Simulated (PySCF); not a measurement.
# Electron correlation in Pm⁴⁴⁺ (promethium, charge +44)

[Ne] 3s2 3p5, 2P determinant. Calculation: PySCF 2.14, in an uncontracted even-tempered set (16 s from 8.8 bohr⁻², ratio 2.5; 10 p from 11 bohr⁻², ratio 2.5; 4 d from 50 bohr⁻², ratio 2.7; 4 f from 74 bohr⁻², ratio 2.7); the non-relativistic Hamiltonian (point nucleus). Frozen: 1s2; 15 electrons correlated; the 17 highest virtual orbitals of each spin left out.

```csv
level,correlation energy (mhartree)
CCSD,-599.31
(T),-1.08
CCSD(T),-600.39
```

Diagnostics: T1 = 0.00054, D1 = 0.0026, largest double amplitude 0.022.

Task: Is a single reference adequate?

Result: Yes, within this model without spin-orbit coupling: T1 lies below 0.03 and no double amplitude reaches 0.07.

At this charge a non-relativistic calculation is a model, useful for the Z dependence of the correlation energy.
